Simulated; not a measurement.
Consider the ligand exchange at a Zn–C bond: `[NH2][Zn][CH2]F` + HBr → `[NH2][Zn][Br]` + `CF`.

Gas-phase electronic energies from the program, PBE0-D4/def2-TZVP geometries. CCSD(T)/CBS adds triple-zeta CCSD(T) − MP2 to the extrapolated MP2 energy (def2 sets, frozen cores). This one scheme is used for every species. Functionals use def2-TZVPP. B3LYP here is the variant with VWN-RPA as its local correlation; programs differ in this. HSE06 is defined as in plane-wave codes. For Br outer-core shells are correlated without core-valence functions, which leaves a few kJ/mol of doubt a bond. Scalar relativity is left out up to krypton. One conformer a species, not always the lowest.

```
             level  ΔE (kJ/mol)  difference from CCSD(T)/CBS
       LDA (SPW92)       -158.3                         29.6
            PBE-D4       -166.2                         21.7
         revPBE-D4       -165.6                         22.3
           BLYP-D4       -165.4                         22.5
         r2SCAN-D4       -179.3                          8.6
            B97M-V       -179.8                          8.1
           PBE0-D4       -182.0                          5.9
          B3LYP-D4       -178.5                          9.4
        r2SCANh-D4       -184.0                          3.9
        r2SCAN0-D4       -190.5                         -2.6
          HSE06-D4       -182.5                          5.4
          BHLYP-D4       -197.2                         -9.3
      CAM-B3LYP-D4       -178.9                          9.0
           ωB97X-V       -182.3                          5.6
           ωB97M-V       -179.6                          8.3
            B2PLYP       -182.5                          5.4
          PBE-QIDH       -190.8                         -2.9
               PBE       -166.7                         21.2
            revPBE       -168.8                         19.1
              BLYP       -166.9                         21.0
             B3LYP       -179.2                          8.7
           r2SCANh       -184.2                          3.7
           r2SCAN0       -190.8                         -2.9
             HSE06       -182.8                          5.1
             BHLYP       -196.8                         -8.9
           LC-ωPBE       -178.1                          9.8
RPA@PBE/def2-TZVPP       -170.9                         17.0
       HF/def2-SVP       -223.6                        -35.7
      MP2/def2-SVP       -194.3                         -6.4
     CCSD/def2-SVP       -193.3                         -5.4
  CCSD(T)/def2-SVP       -189.6                         -1.7
     HF/def2-TZVPP       -225.2                        -37.3
    MP2/def2-TZVPP       -182.6                          5.3
SCS-MP2/def2-TZVPP       -184.9                          3.0
   CCSD/def2-TZVPP       -185.8                          2.1
CCSD(T)/def2-TZVPP       -181.0                          6.9
     HF/def2-QZVPP       -226.6                        -38.7
SCS-MP2/def2-QZVPP       -189.0                         -1.1
      HF/CBS(def2)       -226.8                        -38.9
    CCSD/CBS(def2)       -192.7                         -4.8
       CCSD(T)/CBS       -187.9                            0
```

Q: What do rigid-rotor, harmonic-oscillator terms from PBE0-D4/def2-TZVP frequencies (298.15 K, 1 bar) make of the CCSD(T)/CBS value? (An estimate is asked.)

A: the program gave: ΔZPE = +14.1 kJ/mol, ΔH = -176.0 kJ/mol, ΔS = -5 J/(mol·K), ΔG = -174.6 kJ/mol.

Largest T1 diagnostic among the species: 0.015.

From PBE to PBE0 (25 % exact exchange), in def2-TZVPP and without D4, ΔE moves by −15.6 kJ/mol. In def2-TZVPP, CCSD(T) changes the Hartree–Fock value by +44.2 kJ/mol (the triples alone add +4.8 kJ/mol) and MP2 by +42.6 kJ/mol.

Wall times of runs on species here (2 to 8 atoms): CCSD(T)/def2-SVP single point (2 runs), 0.25 to 0.45 s each; revPBE-D4/def2-TZVPP single point (4 runs), 0.55 to 2.1 s each; CAM-B3LYP-D4/def2-TZVPP single point (4 runs), 0.53 to 3.9 s each; r2SCAN-D4/def2-TZVPP single point (4 runs), 1.1 to 6 s each; B97M-V/def2-TZVPP single point (4 runs), 1.4 to 12 s each; PBE0-D4/def2-TZVP vibrational analysis (4 runs), 3.5 s to 2 min each. They ran on 2 threads of AMD EPYC 7R13 or Arm Neoverse V2 (where recorded). Some hosts were shared, and the program was a development build.
